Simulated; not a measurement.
A set of 12 reactions (hydrogenolysis), with CCSD(T)/CBS values in kJ/mol:

```csv
reaction,ΔE
`FC1N=C1[TeH]` + H₂ → H₂Te + `FC1C=N1`,-26.9
`S[SiH2][SiH2]CCl` + H₂ → `[SiH3][SiH2]CCl` + H₂S,35.1
`C[SiH](N)[SiH2]O` + H₂ → `C[SiH2][SiH2]O` + NH₃,24.1
`[SiH3][SiH2]BC=S` + H₂ → `B[SiH2][SiH3]` + `C=S`,26.8
`F/C(Br)=C(/F)I` + H₂ → `F/C=C(/F)I` + HBr,-85.1
`OP1O[SiH2]1` + H₂ → `O1[SiH2]P1` + H₂O,-50.1
`[OH][Ga]([Br])[O][SiH3]` + H₂ → `[SiH3][O][GaH][Br]` + H₂O,27.6
`O=C[SiH2][SiH2]F` + H₂ → `O=C[SiH2][SiH3]` + H–F,98.0
`[CH3][SbH][SH]` + H₂ → `[SH][SbH2]` + CH₄,-40.1
`FC(F)(F)Cc1ccccc1` + H₂ → `Cc1ccccc1` + `FC(F)F`,-32.0
`C[AsH]C[SiH3]` + H₂ → `[SiH3]C[AsH2]` + CH₄,-52.9
`C=CBB(C)F` + H₂ → `BB(C)F` + `C=C`,6.5
```

Calculated with an electronic-structure code (gas phase, PBE0-D4/def2-TZVP geometries, no zero-point term in ΔE). CCSD(T)/CBS is the MP2 limit (def2-TZVPP, def2-QZVPP) plus CCSD(T) − MP2 in def2-TZVPP, frozen cores. This one scheme is used for every species. Double bonds are as drawn, so ΔE can hold a change between cis and trans. Functionals use def2-TZVPP. B3LYP here is the variant with VWN-RPA as its local correlation; programs differ in this. def2 core potentials past Kr. For As, Br, Ga, I, Sb, Te outer-core shells are correlated without core-valence functions, which leaves a few kJ/mol of doubt a bond. Scalar relativity is left out up to krypton. One conformer a species, not always the lowest. Close contacts that the SMILES don't draw, and that count in the energies: S···B 2.18 Å in `[SiH3][SiH2]BC=S`.

Task: Give the mean, mean absolute and largest difference (level minus CCSD(T)/CBS, kJ/mol) for: PBE-D4, B3LYP-D4, ωB97X-V, PBE, PBE0, B3LYP, HF/def2-TZVPP, MP2/def2-TZVPP, CCSD/def2-TZVPP, HF/def2-QZVPP, MP2/def2-QZVPP, SCS-MP2/def2-QZVPP, MP2/CBS(def2), CCSD/CBS(def2). (Estimate.)

Result: Computed: 
```
             level   mean  mean absolute  largest
            PBE-D4    5.5            8.6     29.6
          B3LYP-D4    0.8            4.2     16.5
           ωB97X-V   -2.4            3.4     -8.0
               PBE   -0.2            8.3     19.7
              PBE0   -5.6            7.1    -13.0
             B3LYP   -8.4           10.1    -17.8
     HF/def2-TZVPP  -24.5           25.3    -63.3
    MP2/def2-TZVPP    5.7            5.8     10.9
   CCSD/def2-TZVPP   -7.2            7.4    -18.5
     HF/def2-QZVPP  -24.4           25.5    -63.7
    MP2/def2-QZVPP    6.6            7.0     13.0
SCS-MP2/def2-QZVPP    0.5            3.1      6.3
     MP2/CBS(def2)    7.1            7.8     14.9
    CCSD/CBS(def2)   -5.8            5.8    -14.4
```

The largest T1 diagnostic in the set is 0.020, for `[SiH3][SiH2]BC=S` (customary mark 0.02).

CCSD(T)/CBS is a level of theory with its own doubt, and the functionals carry their triple-zeta basis error, so these figures describe this set and don't rank the functionals.

Wall times of runs on species here (2 to 18 atoms): PBE-D4/def2-TZVPP single point (35 runs), 0.1 to 12 s each on 2 to 4 threads, plus one NVIDIA H100 GPU for 2 of the runs; CCSD(T)/def2-QZVPP single point (11 runs), 0.15 to 44 s each on 2 to 4 threads, plus one NVIDIA H100 GPU for one of the runs; PBE0-D4/def2-TZVP relaxation (35 runs), 0.15 s to 2.7 min each on 2 to 4 threads, plus one NVIDIA H100 GPU for 3 of the runs; PBE0-D4/def2-TZVP vibrational analysis (29 runs), 0.15 s to 3.7 min each on 2 to 4 threads, plus one NVIDIA H100 GPU for 2 of the runs. They ran on various AMD EPYC, Arm Neoverse and Intel Xeon processors (where recorded). Some hosts and some GPUs were shared with other jobs. The program was a development build.
